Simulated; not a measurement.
**Loss of CH4: SiH(CH3)(NH2)2 → Si(NH2)2 + CH4**

Species: SiH(CH3)(NH2)2, singlet; Si(NH2)2, singlet; CH4 (methane) `C`, singlet. 

Shapes, held fixed at every level: PBE0-D4/def2-TZVP. Flexible molecules stand in one conformer, not always the lowest. Programs: an electronic-structure code. The zero-point and thermal change to 298 K, harmonic and unscaled (PBE0-D4/def2-TZVP), is +1.2 kJ/mol.

Question: Estimate ΔH(298 K) of this reaction.

Answer: The highest level, CCSD(T)/CBS estimate, gives ΔH(298 K) = +119.7 kJ/mol; the levels span +107.6 to +126.2. The column of differences is taken from that level and isn't an error. No measured value is set beside it here. The CBS estimate extrapolates MP2 from def2-TZVPP and def2-QZVPP and adds CCSD(T) − MP2 in the triple-zeta set, cores frozen.

```
               level                    kind  ΔH(298 K) (kJ/mol)  less CCSD(T)/CBS estimate
       HF/def2-TZVPP            Hartree–Fock              +111.7                       -8.0
   PBE-D4/def2-TZVPP                     GGA              +108.3                      -11.4
 B3LYP-D4/def2-TZVPP           global hybrid              +107.6                      -12.1
  wB97X-V/def2-TZVPP  range-separated hybrid              +126.2                       +6.5
        MP2/def2-SVP     perturbation theory              +108.4                      -11.3
  CCSD(T)/def2-TZVPP   coupled cluster or CI              +115.1                       -4.6
     CCSD/def2-TZVPP   coupled cluster or CI              +115.1                       -4.6
CCSD(T)/CBS estimate   coupled cluster or CI              +119.7                        0.0
```

Run times: 18 of the runs behind this (inputs of 5 to 12 atoms) took 0.2 s to 1.8 min of wall time each (median 1.9 s), on 2 to 4 threads of Arm Neoverse V1 or Arm Neoverse V2 (where recorded). For example: CCSD(T)/def2-SVP single point (3 runs), 0.2 to 3.3 s each; PBE0-D4/def2-TZVP vibrational analysis (3 runs), 1.7 s to 1.8 min each. The times give a sense of scale, and aren't a controlled comparison. Some hosts were shared with other jobs. The program was a development build.
